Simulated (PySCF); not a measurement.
Level of theory: delta-SCF UKS SCAN, pcX-2 on the ionised atom, pcseg-1 elsewhere, spin-free X2C in PySCF. Geometries: PBE0-D3(BJ)/def2-SVP; isolated species, one conformer each. Values against the vacuum level.

(1) Rank by computed C 1s binding energy, lowest first.
A. C6 in `[F:1][C:2]([F:3])([F:4])[S:5][CH:6]1[CH2:7][CH2:8]1`
B. C3 in `[CH3:1][O:2][C:3]([O:4][CH3:5])([O:6][CH3:7])[O:8][CH3:9]`
C. C5 in `[BH2:1][c:2]1[cH:3][cH:4][cH:5][o:6]1`

(2) Rank by computed O 1s binding energy, lowest first.
A. Oxygen in `[SiH3][O][GeH2][GeH2][SiH3]`
B. Oxygen in `COC(OC)(OC)OC`
C. Oxygen in `Bc1ccco1`

Results:

(1) A (291.73 eV), C (292.08 eV), B (295.95 eV).

From the lowest up, the atoms are bonded to: S, 2 C and H (291.73); O (aromatic in the SMILES), C (aromatic in the SMILES) and H (292.08); 4 O (295.95).

(2) A (537.13 eV), B (538.49 eV), C (540.09 eV).

The highest is bonded to 2 C (aromatic in the SMILES), the lowest to Ge and Si; the range is 2.96 eV.

Time and hardware: 4 timed runs behind this (inputs of 11 to 21 atoms) took 46 s to 1.8 min of wall time each, on one thread (processor not recorded).
